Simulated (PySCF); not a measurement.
# Computed vibrations of Sm(OCH3)2

Sm(OCH3)2 (singlet in the valence; each metal's 4f electrons, 6 of them, lie in its core potential, out of spins and levels). PySCF 2.14.0, RKS B3LYP, Sm lcecp-0-SVP with ECP52, O def2-SVP, C def2-SVP, H def2-SVP; non-relativistic Hamiltonian with scalar-relativistic core potentials where named; density fitting; no spin-orbit coupling. Central differences of gradients.

```xyz
11

Sm    0.0000    0.0000    0.0000
O     0.0000    0.0000    2.2311
C     0.0000    0.0000    3.6112
H    -1.0259    0.0000    4.0467
H     0.5129   -0.8884    4.0467
H     0.5129    0.8884    4.0467
O     0.0000    0.0000   -2.2311
C     0.0000    0.0000   -3.6112
H    -1.0259    0.0000   -4.0467
H     0.5129    0.8884   -4.0467
H     0.5129   -0.8884   -4.0467
```

Run from Python with OMP_NUM_THREADS=2. Where DIIS fails, smearing, a level shift and second-order steps follow.
It took 60 s on 2 threads of Arm Neoverse V2, on a shared host.

Q: What are the harmonic wavenumbers and infrared intensities?

A: Modes are labelled in D3h; negative numbers are unstable modes, those under 60 cm⁻¹ near the noise; a finer grid moves soft modes by up to 10 cm⁻¹.
| cm⁻¹ | km/mol | symmetry |
| --- | --- | --- |
| -50 | – | a1'' |
| -43 | – | e' |
| -43 | – | e' |
| 165 | 0.0 | e'' |
| 165 | 0.0 | e'' |
| 167 | 70.6 | e' |
| 167 | 70.6 | e' |
| 354 | 0.0 | a1' |
| 362 | 183.1 | a2'' |
| 1171 | 856.0 | a2'' |
| 1183 | 2.0 | e' |
| 1183 | 2.0 | e' |
| 1184 | 0.0 | e'' |
| 1184 | 0.0 | e'' |
| 1194 | 0.0 | a1' |
| 1468 | 0.1 | e' |
| 1468 | 0.1 | e' |
| 1468 | 0.0 | e'' |
| 1468 | 0.0 | e'' |
| 1479 | 185.1 | a2'' |
| 1484 | 0.0 | a1' |
| 2892 | 577.9 | a2'' |
| 2896 | 0.0 | a1' |
| 2933 | 0.0 | e'' |
| 2933 | 0.0 | e'' |
| 2933 | 227.1 | e' |
| 2933 | 227.1 | e' |

Q: Is this a minimum?

A: Probably not: 3 unstable, though so soft as to be near the noise; the lowest moves the atoms so:
```
Sm   0.00  0.00  0.00
O    0.00  0.00  0.00
C    0.00  0.00  0.00
H    0.00  0.41  0.00
H   -0.35 -0.20  0.00
H    0.35 -0.20  0.00
O    0.00  0.00  0.00
C    0.00  0.00  0.00
H    0.00 -0.41  0.00
H   -0.35  0.20  0.00
H    0.35  0.20  0.00
```

An lcecp potential fixes the number of 4f electrons, so in runs with it no electron can move into or out of that shell.
